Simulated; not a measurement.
Mo2+, 40 electrons, occupied as [Kr] 4d4 (the NIST ground configuration). Calculated with a radial shooting solver on a logarithmic mesh with Libxc functionals: non-relativistic Kohn-Sham, LDA (Slater exchange, Perdew-Wang correlation), spin-polarised, spherical densities, point nucleus; open shells are filled with parallel spins first (spin-orbit coupling, left out, can overturn this in heavy ions); relativity is left out, which matters for an element this heavy.

Local quantities along the radius. ELF = 1/(1 + alpha^2) is the electron localisation function; alpha = (tau - tau_W)/tau_unif compares the Pauli kinetic energy density with that of the uniform gas (summed over spins); 4 pi r^2 rho is in e/bohr; r v_xc is r times the local exchange-correlation potential of spin up (hartree bohr); s = |grad rho|/(2 (3 pi^2)^(1/3) rho^(4/3)) is the reduced gradient.

r (bohr)    ELF    alpha  4 pi r^2 rho    r v_xc       s
0.002693  1.000  0.02147         3.746  -0.09201  0.3931
0.003507  0.999  0.02354         5.932   -0.1171  0.4019
0.004603  0.999  0.02665         9.323   -0.1491  0.4141
0.006042  0.999  0.03139         14.24   -0.1881  0.4305
0.007931  0.998  0.03894         20.95   -0.2343  0.4528
0.01041   0.997  0.05168         29.35   -0.2871  0.4830
0.01366   0.994  0.07490         38.62   -0.3446  0.5243
0.01793   0.986   0.1212         46.89   -0.4028  0.5796
0.02354   0.952   0.2236         51.63   -0.4559  0.6492
0.03065   0.828   0.4550         51.16   -0.4970  0.7154
0.04024   0.521   0.9586         46.89   -0.5295  0.7173
0.05281   0.312    1.486         44.45   -0.5707  0.5453
0.06932   0.403    1.218         49.79   -0.6500  0.3229
0.09099   0.665   0.7102         60.58   -0.7611  0.3000
0.1194    0.764   0.5552         64.40   -0.8528  0.4205
0.1568    0.592   0.8296         53.92   -0.8843  0.5553
0.2058    0.300    1.527         42.07   -0.8976  0.4545
0.2679    0.441    1.125         44.27    -1.001  0.2212
0.3517    0.737   0.5967         49.60    -1.140  0.3064
0.4616    0.748   0.5804         38.22    -1.151  0.5556
0.6059    0.370    1.306         19.11    -1.016  0.8125
0.7953    0.217    1.898         11.36   -0.9682  0.4490
1.044     0.696   0.6602         11.50    -1.100  0.3486
1.37      0.769   0.5484         8.902    -1.146  0.6221
1.799     0.564   0.8799         4.372    -1.042   1.010
2.342     0.270    1.645         1.553   -0.8539   1.578
3.074     0.081    3.369        0.3933   -0.6236   2.728
4.035     0.012    9.057       0.06344   -0.3915   5.830
5.296     0.001    40.22      0.005006   -0.1964   16.37

On this mesh the ELF has minima near r = 0.053, 0.21, 0.69 bohr, which separate the shells, and maxima near 0.12 (0.76), 0.40 (0.78), 1.2 (0.78).

The calculation behind this took 0.17 s on one thread (processor not recorded).
